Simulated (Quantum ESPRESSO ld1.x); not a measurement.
All-electron atom: the americium ion Am63+ in [Ar] 3d10 4s2 4p2.

Calculated with ld1.x of Quantum ESPRESSO 7.5: scalar-relativistic Kohn-Sham, LDA (Slater exchange, VWN5 correlation), spin-polarised, spherical densities, point nucleus; open shells are filled with parallel spins first.

Energy parts (eV):
part                      energy
total                  -733272.7
kinetic                 892778.1
electron-nucleus      -1733222.8
Hartree                 116135.5
exchange-correlation     -8963.6

Orbitals (lengths in bohr, moments of r in powers of bohr; <r^-3> diverges for s and p1/2; r(90%) holds 90 % of the orbital's charge):
orbital  occ.  eigenvalue (eV)      <r^2>  <r^-3>       <r^4>  r(90%)
1s up       1          -129505  0.0002383       -   1.642e-07  0.0242
1s down     1          -129502  0.0002383       -   1.642e-07  0.0242
2s up       1         -27649.7   0.003534       -  0.00002195  0.0852
2s down     1         -27647.6   0.003534       -  0.00002195  0.0852
2p up       3         -23388.6   0.003215   54760  0.00002063  0.0838
2p down     3         -23385.8   0.003215   54760  0.00002064  0.0838
3s up       1         -9751.85    0.02198       -   0.0007218   0.203
3s down     1         -9748.72    0.02197       -   0.0007208   0.203
3p up       3         -8564.32    0.02358   14070   0.0008574   0.213
3p down     3         -8560.80    0.02356   14070   0.0008556   0.213
3d up       5         -7634.12    0.01937    1527   0.0006369   0.199
3d down     5         -7630.96    0.01936    1528   0.0006353   0.198
4s up       1         -4793.19    0.08428       -    0.009827   0.387
4s down     1         -4779.37    0.08422       -    0.009821   0.387
4p up       2         -4346.71    0.09293    5053     0.01208   0.408
4p down     0         -4332.66    0.09292    5059     0.01209   0.408

The highest occupied level is 4p up at -4346.7 eV. Spin moment in Bohr magnetons: 2. For comparison, the ionisation energy in NIST's Atomic Spectra Database is 4642 eV (theoretical). In exact Kohn-Sham theory the highest level is minus the ionisation energy; the functional's error, spin-orbit coupling or QED terms that a run lacks, the filling of open shells and the uncertainty of a tabulated value can all part the two.

Beside tabulated values, note that scalar-relativistic runs lack spin-orbit coupling.

Cost: the run behind this took 0.79 s of wall time on one thread (processor not recorded).
